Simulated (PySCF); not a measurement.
Excitations are Tamm–Dancoff values on a coarser integration grid. The basis has no diffuse functions, so Rydberg states are missing or too high.

## C2H4Si2 (charge 0, multiplicity 1)

Calculation: PBE0-D4/def2-TZVP (PySCF 2.14.0). In this run the bonds changed from the drawn structure C1=C[SiH]=[SiH]1.

- HOMO = -6.14 eV
- dipole moment = 2.48 D
- LUMO = -1.90 eV
- HOMO–LUMO gap = 4.24 eV
- S1 excitation (TDA) = 3.15 eV
- S1 oscillator strength = 0.010
- brightest of the four lowest singlets (TDA) = 5.14 eV
- T1 excitation (TDA) = 2.52 eV
- S1–T1 gap (TDA) = 0.63 eV
- vertical ionisation energy (Delta-SCF) = 8.03 eV
- total energy = -657.2004 Ha
- cost = around 100 core-seconds (rough)

Bonded distances (Å): C1–C2 1.361, C1–Si4 1.792, C1–H5 1.081, C2–Si3 1.988, C2–Si4 2.043, C2–H6 1.092, Si3–Si4 2.290, Si3–H7 1.529, Si4–H8 1.500. Bond angles (°): C2–C1–Si4 79.5, C2–C1–H5 129.7, Si4–C1–H5 145.0, C1–C2–Si3 119.2, C1–C2–Si4 59.6, C1–C2–H6 123.3, Si3–C2–Si4 69.2, Si3–C2–H6 117.5, Si4–C2–H6 150.6, C2–Si3–Si4 56.5, C2–Si3–H7 96.6, Si4–Si3–H7 93.0, C1–Si4–C2 40.9, C1–Si4–Si3 89.9, C1–Si4–H8 113.0, C2–Si4–Si3 54.3, C2–Si4–H8 126.3, Si3–Si4–H8 140.4.
